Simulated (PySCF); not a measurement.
CHO (SMILES [CH]=O), doublet, geometry from GFN2-xTB; PySCF with BLYP/def2-SV(P).

Starting point, a job that works:

Here is a job for PySCF.
```python
from pyscf import gto, scf, dft

mol = gto.Mole()
mol.atom = '''
C 
O  1 1.180057
H  1 1.098253 2 127.292134
'''
mol.basis = 'def2-sv(p)'
mol.charge = 0
mol.spin = 1
mol.verbose = 4
mol.build()

mf = dft.UKS(mol)
mf.xc = 'blyp'
mf.kernel()
```

It converges to -113.74374 Eh.

Edit:
```diff
 mf = dft.UKS(mol)
-mf.xc = 'blyp'
+mf.func = 'blyp'
 mf.kernel()
```

Q: Predict the outcome of the edited job.

A: The functional was set on a name that is no attribute, so the default LDA ran. The run ends without an error, but with the wrong result: -112.86086 Eh against -113.74374 Eh for the correct input (554.0 kcal/mol). Signs: functional in use LDA,VWN in place of blyp.

Edit:
```diff
 O  1 1.180057
-H  1 1.098253 2 127.292134
+H  1 127.292134 2 1.098253
 '''
```

Q: What does the program do after this edit?

A: Distance and angle are swapped in row 3. The run ends without an error, but with the wrong result: -113.70439 Eh against -113.74374 Eh for the correct input (24.69 kcal/mol). Signs: nuclear repulsion 21.58 Eh in place of 26.49 Eh.

Edit:
```diff
 mf.xc = 'blyp'
-mf.kernel()
+mf.kernel
+print('E =', mf.e_tot)
```

Q: What happens when this is run?

A: mf.kernel was named but not called. No SCF is run; the script ends without an error and prints an energy of 0.

Edit:
```diff
 O  1 1.180057
-H  1 1.098253 2 127.292134
+H  1 1.098253 2 2.221667
 '''
```

Q: What happens when this is run?

A: The angle in row 3 of the Z-matrix is in radians. The run ends without an error, but with the wrong result: -84.98076 Eh against -113.74374 Eh for the correct input (28.76 Eh). Signs: nuclear repulsion 69.96 Eh in place of 26.49 Eh.
